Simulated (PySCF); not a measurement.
Telling isomers of C$_{6}$H$_{10}$O$_{3}$Si apart by NMR

Theory: coordinates at the GFN2-xTB level, GIAO PBE0/pcSseg-1 shieldings, in PySCF 2.14 (a single conformation, gas phase, equivalent nuclei averaged, relativity neglected).

Scale: ¹H (31.72 ppm), ¹³C (186.93 ppm) vs TMS (reference shieldings calculated alike). Where no couplings were computed, multiplicities follow the n + 1 count of equivalent neighbours, and m marks all less simple cases (inequivalent or close neighbours, rings, F or P nearby). Shifts are as computed. Against solution values, carbons near 30 ppm lie about +3 ppm off and those near 130 ppm about +5 ppm. Of 1211 compounds with measured shifts, 218 miss one by over three times the rms of a fit or turn the order of signals round; such compounds aren't used in these exercises. OH and NH positions are gas-phase values without hydrogen bonding to other molecules.

(1) Tabulate the signals of `CC(=O)[C@@H]1C[C@]1([SiH3])OC=O`, `C#C[C@@H]1C[C@H]1O[Si](C)(O)O`, `CO[SiH](OC)c1ccco1`, `C[SiH](C)/C=C/C(=O)OC=O` and their relative energies.

(2) What is the quickest way to tell CO[SiH](OC)c1ccco1 from C[SiH](C)/C=C/C(=O)OC=O?

(3) What is the quickest way to tell CC(=O)[C@@H]1C[C@]1([SiH3])OC=O from C[SiH](C)/C=C/C(=O)OC=O?

(4) What is the quickest way to tell CC(=O)[C@@H]1C[C@]1([SiH3])OC=O from CO[SiH](OC)c1ccco1?

Results:

(1) 
```json
{"SMILES": "CC(=O)[C@@H]1C[C@]1([SiH3])OC=O", "carbon types": "2×C 2×CH 1×CH2 1×CH3", "δC": "205.1, 170.7, 56.7, 36.0, 33.8, 21.5", "δH": "7.92 (s, 1H), 4.34 (s, 3H), 2.38 (s, 3H), 2.09 (m, 1H), 1.96 (m, 1H), 1.07 (m, 1H)", "E rel. (kcal/mol)": "50.1"}
{"SMILES": "C#C[C@@H]1C[C@H]1O[Si](C)(O)O", "carbon types": "1×C 3×CH 1×CH2 1×CH3", "δC": "89.9, 70.9, 57.3, 19.0, 11.2, -3.9", "δH": "3.89 (m, 1H), 2.12 (br s, 1H), 2.05 (br s, 1H), 1.31 (m, 1H), 1.15 (m, 1H), 1.02 (m, 1H), 0.82 (m, 1H), 0.03 (s, 3H)", "E rel. (kcal/mol)": "0.0"}
{"SMILES": "CO[SiH](OC)c1ccco1", "carbon types": "1×C 3×CH 2×CH3", "δC": "161.2, 152.2, 127.1, 116.0, 52.1", "δH": "7.73 (m, 1H), 7.07 (m, 1H), 6.69 (m, 1H), 5.22 (s, 1H), 4.06 (s, 6H)", "E rel. (kcal/mol)": "4.8"}
{"SMILES": "C[SiH](C)/C=C/C(=O)OC=O", "carbon types": "1×C 3×CH 2×CH3", "δC": "168.4, 164.8, 159.4, 140.5, -2.7", "δH": "8.21 (m, 1H), 8.19 (s, 1H), 6.41 (d, 1H), 4.62 (m, 1H), 0.29 (d, 6H)", "E rel. (kcal/mol)": "20.8"}
```

Energies are electronic energies at PBE0/pcSseg-1 on these geometries, without zero-point or thermal terms, each for the one conformer computed, which needn't be the lowest.

(2) Both give the same number of carbon signals, with the same numbers of each carbon type, so the positions decide. The first has a methyl carbon bonded to O (CH3) at 52.1 ppm, the second a methyl carbon bonded to Si (CH3) at -2.7 ppm. Their most deshielded carbons lie at 161.2 and 168.4 ppm. In the proton spectra the most deshielded non-exchanging signals are 7.73 (m, 1H) and 8.21 (m, 1H).

(3) Count the carbon signals: 6 against 5. The first has a three-membered-ring carbon (C) at 56.7 ppm, the second an anhydride carbonyl carbon (C) at 164.8 ppm. Their most deshielded carbons lie at 205.1 and 168.4 ppm.

(4) Count the carbon signals: 6 against 5. The first has a three-membered-ring carbon (C) at 56.7 ppm, the second an aromatic CH at 116.0 ppm. Their most deshielded carbons lie at 205.1 and 161.2 ppm.

Run times: 4 timed runs behind this (PBE0/pcSseg-1 NMR shielding; inputs of 20 atoms) took 54 s to 2 min of wall time each, on one thread of various Arm Neoverse and Intel Xeon processors. The hosts were shared with other jobs.
